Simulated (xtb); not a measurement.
xtb input (GFN2-xTB):

```bash
xtb mol.xyz --gfn 2 --ohess tight --chrg -1 --uhf 0
```
mol.xyz:
```
11

C     -2.90707673    -0.40035894     0.36608735
C     -1.38881943    -0.25171448     0.73200816
O     -0.61092456    -0.04116281    -0.42274681
Ge     1.24832763     0.16497885    -0.25409757
H     -3.22335531     0.53730544    -0.06951116
H     -3.01851267    -1.21287508    -0.31561163
H     -3.50356370    -0.57207321     1.31437664
H     -1.02838264    -1.20592623     1.25428715
H     -1.26988334     0.58031686     1.49608487
H      1.45444340    -1.12668005     0.75436709
H      1.19130818     1.18455088     1.03117971
```

Output:

```
           -------------------------------------------------
          |                Calculation Setup                |
           -------------------------------------------------

           -------------------------------------------------
          |                 G F N 2 - x T B                 |
           -------------------------------------------------

        Reference                      10.1021/acs.jctc.8b01176
      * Hamiltonian:
        H0-scaling (s, p, d)           1.850000    2.230000    2.230000
        zeta-weighting                 0.500000
      * Dispersion:
        s8                             2.700000
        a1                             0.520000
        a2                             5.000000
        s9                             5.000000
      * Repulsion:
        kExp                           1.500000    1.000000
        rExp                           1.000000
      * Coulomb:
        alpha                          2.000000
        third order                    shell-resolved
        anisotropic                    true
        a3                             3.000000
        a5                             4.000000
        cn-shift                       1.200000
        cn-exp                         4.000000
        max-rad                        5.000000

          ...................................................
          :                      SETUP                      :
          :.................................................:
          :  # basis functions                  29          :
          :  # atomic orbitals                  28          :
          :  # shells                           16          :
          :  # electrons                        26          :
          :  max. iterations                   250          :
          :  Hamiltonian                  GFN2-xTB          :
          :  restarted?                      false          :
          :  GBSA solvation                  false          :
          :  PC potential                    false          :
          :  electronic temp.          300.0000000     K    :
          :  accuracy                    1.0000000          :
          :  -> integral cutoff          0.2500000E+02      :
          :  -> integral neglect         0.1000000E-07      :
          :  -> SCF convergence          0.1000000E-05 Eh   :
          :  -> wf. convergence          0.1000000E-03 e    :
          :  Broyden damping             0.4000000          :
          :  net charge                         -1          :
          :  unpaired electrons                  0          :
          ...................................................

 iter      E             dE          RMSdq      gap      omega  full diag
   1    -14.0252309 -0.140252E+02  0.580E+00    5.66       0.0  T
   2    -14.1416332 -0.116402E+00  0.657E+00    6.04       1.0  T
   3    -14.1469153 -0.528207E-02  0.548E+00    6.00       1.0  T
   4    -14.1473136 -0.398333E-03  0.180E+00    5.93       1.0  T
   5    -14.1502516 -0.293797E-02  0.180E-01    5.86       1.0  T
   6    -14.1502558 -0.422241E-05  0.720E-02    5.86       1.0  T
[...]
     1   6 C        7   1 H                                       1.0895808
     2   6 C        8   1 H                                       1.1004966
     2   6 C        9   1 H                                       1.1004305

 * 3 distinct bonds (by element types)

   Z      Z             #   av. dist./Å        max./Å        min./Å
   1 H    6 C           5     1.0936769     1.1004966     1.0889162
   6 C    6 C           1     1.5304804     1.5304804     1.5304804
   6 C    8 O           1     1.3840169     1.3840169     1.3840169

           -------------------------------------------------
          |               Frequency Printout                |
           -------------------------------------------------
 projected vibrational frequencies (cm⁻¹)
eigval :       -0.00    -0.00    -0.00    -0.00     0.00     0.00
eigval :       16.71   161.22   176.67   231.56   255.23   462.32
eigval :      490.06   514.87   554.76   818.21   920.20  1047.02
eigval :     1091.71  1155.54  1221.98  1230.17  1269.42  1350.34
eigval :     1381.42  1493.18  1510.03  1513.40  2823.04  2862.10
eigval :     2994.71  3006.93  3015.15
 reduced masses (amu)
   1: 17.66   2: 58.15   3: 27.93   4: 34.45   5: 21.50   6: 48.16   7: 11.66   8: 16.67
   9:  3.03  10:  4.75  11: 26.92  12:  3.92  13: 12.01  14:  6.33  15:  4.32  16:  1.98
  17:  7.84  18:  9.81  19:  6.31  20:  5.51  21:  2.07  22:  6.31  23:  1.89  24:  3.15
  25:  3.28  26:  1.58  27:  1.58  28:  1.80  29:  1.96  30:  1.43  31:  1.73  32:  1.95
  33:  1.44
 IR intensities (km·mol⁻¹)
   1: 34.53   2:  6.00   3:  6.69   4: 10.22   5:  6.69   6:  6.83   7:  5.10   8: 31.94
   9: 94.30  10: 47.38  11: 48.04  12: 23.99  13: 98.31  14:420.53  15:365.61  16:  0.37
  17:164.25  18:554.43  19:548.95  20: 17.53  21:******  22:******  23:427.05  24:158.11
  25: 12.28  26:  0.19  27:  1.96  28:  2.65  29: 71.30  30: 61.48  31: 86.57  32: 66.65
  33: 43.18
 Raman intensities (Ä⁴*amu⁻¹)
   1:  0.00   2:  0.00   3:  0.00   4:  0.00   5:  0.00   6:  0.00   7:  0.00   8:  0.00
   9:  0.00  10:  0.00  11:  0.00  12:  0.00  13:  0.00  14:  0.00  15:  0.00  16:  0.00
  17:  0.00  18:  0.00  19:  0.00  20:  0.00  21:  0.00  22:  0.00  23:  0.00  24:  0.00
  25:  0.00  26:  0.00  27:  0.00  28:  0.00  29:  0.00  30:  0.00  31:  0.00  32:  0.00
  33:  0.00
 output can be read by thermo (or use thermo option).
 writing <g98.out> molden fake output.
 recommended (thermochemical) frequency scaling factor: 1.0
           -------------------------------------------------
          |             Thermodynamic Functions             |
           -------------------------------------------------

cs  symmetry found (for desy threshold:  0.10E+00) used in thermo

          ...................................................
          :                      SETUP                      :
          :.................................................:
          :  # frequencies                          27      :
          :  # imaginary freq.                       0      :
          :  linear?                             false      :
          :  only rotor calc.                    false      :
          :  symmetry                               cs      :
Note: The following floating-point exceptions are signalling: IEEE_UNDERFLOW_FLAG IEEE_DENORMAL
normal termination of xtb
          :  rotational number                       1      :
          :  scaling factor                  1.0000000      :
          :  rotor cutoff                   50.0000000 cm⁻¹ :
          :  imag. cutoff                  -20.0000000 cm⁻¹ :
          :.................................................:

    mode    ω/cm⁻¹     T·S(HO)/kcal·mol⁻¹    T·S(FR)/kcal·mol⁻¹   T·S(vib)
   ------------------------------------------------------------------------
       1     16.71    -2.08422 (  1.23%)    -1.37969 ( 98.77%)    -1.38838
       2    161.22    -0.75595 ( 99.08%)    -0.70958 (  0.92%)    -0.75553
       3    176.67    -0.70462 ( 99.36%)    -0.68248 (  0.64%)    -0.70448
       4    231.56    -0.55659 ( 99.78%)    -0.60236 (  0.22%)    -0.55669
       5    255.23    -0.50511 ( 99.85%)    -0.57353 (  0.15%)    -0.50521
   ------------------------------------------------------------------------

   temp. (K)  partition function   enthalpy   heat capacity  entropy
                                   cal/mol     cal/K/mol   cal/K/mol   J/K/mol
 298.15  VIB   134.                 2685.984     16.195     16.410
         ROT  0.106E+06              888.752      2.981     25.973
         INT  0.142E+08             3574.736     19.176     42.383
         TR   0.127E+28             1481.254      4.968     40.236
         TOT                        5055.9899    24.1444    82.6187   345.6767

       T/K    H(0)-H(T)+PV         H(T)/Eh          T*S/Eh         G(T)/Eh
   ------------------------------------------------------------------------
    298.15    0.805723E-02    0.845307E-01    0.392548E-01    0.452758E-01
   ------------------------------------------------------------------------

         :::::::::::::::::::::::::::::::::::::::::::::::::::::
         ::                  THERMODYNAMIC                  ::
         :::::::::::::::::::::::::::::::::::::::::::::::::::::
         :: total free energy         -14.020865532304 Eh   ::
         ::.................................................::
         :: total energy              -14.066141371743 Eh   ::
         :: zero point energy           0.076473423308 Eh   ::
         :: G(RRHO) w/o ZPVE           -0.031197583869 Eh   ::
         :: G(RRHO) contrib.            0.045275839439 Eh   ::
         :::::::::::::::::::::::::::::::::::::::::::::::::::::

optimized geometry written to: xtbopt.xyz

           -------------------------------------------------
          | TOTAL ENERGY              -14.066141371743 Eh   |
          | TOTAL ENTHALPY            -13.981610715648 Eh   |
          | TOTAL FREE ENERGY         -14.020865532304 Eh   |
          | GRADIENT NORM               0.000070194686 Eh/α |
          | HOMO-LUMO GAP               4.978790467225 eV   |
           -------------------------------------------------

------------------------------------------------------------------------
------------------------------------------------------------------------
 total:
 SCF:
 ANC optimizer:
 analytical hessian:
```
